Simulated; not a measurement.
Species: Pb V. Configuration: [Xe] 4f14 5d9 5f1 (not the ground configuration). Calculated with a radial shooting solver on a logarithmic mesh with Libxc functionals: scalar-relativistic Kohn-Sham, BLYP, spin-polarised, spherical densities, finite nucleus; open shells are filled with parallel spins first (spin-orbit coupling, left out, can overturn this in heavy ions); Fermi nuclear charge, rms radius 5.5012 fm.

Normalised radial functions P(r) = r R(r), r in bohr:

```
   r/bohr * 5d down, o 5f up (the largest magnitude, 1.02, reaches the edge; | marks zero, & curves that meet)
0.0008291                             &
0.0009653                             &
 0.001124                             &
 0.001308                             &
 0.001523                             &
 0.001787                             &
 0.002081                             &
 0.002422                             &
  0.00282                             &
 0.003283                             &
 0.003821                             &
 0.004449                             &
 0.005179                             &
 0.006029                             &
 0.007019                             &
 0.008171                             &
 0.009513                             &
  0.01116                             &
    0.013                             &
  0.01513                             &
  0.01761                             o*
   0.0205                             o*
  0.02387                             o*
  0.02779                             o *
  0.03235                             o *
  0.03766                             o  *
  0.04384                             o   *
  0.05104                             o    *
  0.05942                             o     *
  0.06917                             o       *
  0.08118                             |o       *
   0.0945                             |o       *
     0.11                             |o       *
   0.1281                             | o     *
   0.1491                             |  o *
   0.1736                             | *o
   0.2021                          *  |   o
   0.2352                     *       |    o
   0.2739                 *           |    o
   0.3188               *             |    o
   0.3712                *            |    o
   0.4321                    *        |   o
    0.503                           * | o
   0.5903                             o      *
   0.6872                           o |              *
      0.8                        o    |                     *
   0.9314                      o      |                         *
    1.084                   o         |                          *
    1.262                 o           |                        *
    1.469               o             |                    *
    1.711              o              |               *
    1.991             o               |          *
    2.318             o               |      *
    2.699             o               |   *
    3.142               o             | *
    3.687                 o           |*
    4.293                    o        *
    4.997                       o     *
    5.818                          o  *
    6.773                           o *
    7.884                            o*
    9.179                             &
```

5d down: eigenvalue -66.636 eV, 2 radial nodes at r = 0.183, 0.522 bohr, <r> = 1.24 bohr, 90 % of the charge inside 1.84 bohr. 5f up: eigenvalue -21.222 eV, 1 radial node at r = 0.594 bohr, <r> = 2.69 bohr, 90 % of the charge inside 4.15 bohr.

Timing: the calculation behind this needed 0.31 s of wall time on one thread (processor not recorded).
